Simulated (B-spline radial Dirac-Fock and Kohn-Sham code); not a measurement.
X-ray lines that fill the 2p3/2 vacancy in U

System: neutral uranium in the configuration [Rn] 5f3 6d1 7s2.

These are calculated numbers from a radial atomic solver; the model is independent-particle rates on relativistic LDA orbitals of the hole state (multipoles up to L = 3, Coulomb Auger matrix elements, transition energies from Dirac-Fock).

| line | multipole | energy (eV) | width (meV) | share (%) | tabulated share (%) |
| --- | --- | --- | --- | --- | --- |
| Lℓ | E1 | 11609.5 | 162 | 4.54 | 4.64 |
| L3-M2 | E2 | 11977.8 | 2.09 | 0.0584 | – |
| L3-M3 | E2 | 12856.7 | 1.90 | 0.0530 | – |
| Lα2 | E1 | 13436.8 | 275 | 7.68 | 7.65 |
| Lα1 | E1 | 13612.8 | 2410 | 67.4 | 67.2 |
| Lβ6 | E1 | 15717.8 | 41.7 | 1.16 | 1.19 |
| Lβ15 | E1 | 16381.5 | 54.6 | 1.53 | 1.54 |
| Lβ2 | E1 | 16424.0 | 501 | 14.0 | 14.1 |
| L3-N7 | E2 | 16786.4 | 3.95 | 0.110 | – |
| Lβ7 | E1 | 16839.2 | 10.7 | 0.299 | 0.301 |
| L3-O4 | E1 | 17060.5 | 10.5 | 0.293 | – |
| Lβ5 | E1 | 17068.6 | 96.1 | 2.69 | – |
| L3-P1 | E1 | 17117.3 | 2.22 | 0.0621 | – |
| L3-P5 | E1 | 17168.2 | 0.828 | 0.0232 | – |

The listed lines hold 99.9 % of the radiative rate. The radiative width is 3.58 eV in the length form and 3.63 eV in the velocity form; the two differ because the transition energies are not eigenvalue differences of the potential that gave the orbitals. Tabulated shares: Scofield radiative rates as tabulated in xraylib 4.2.
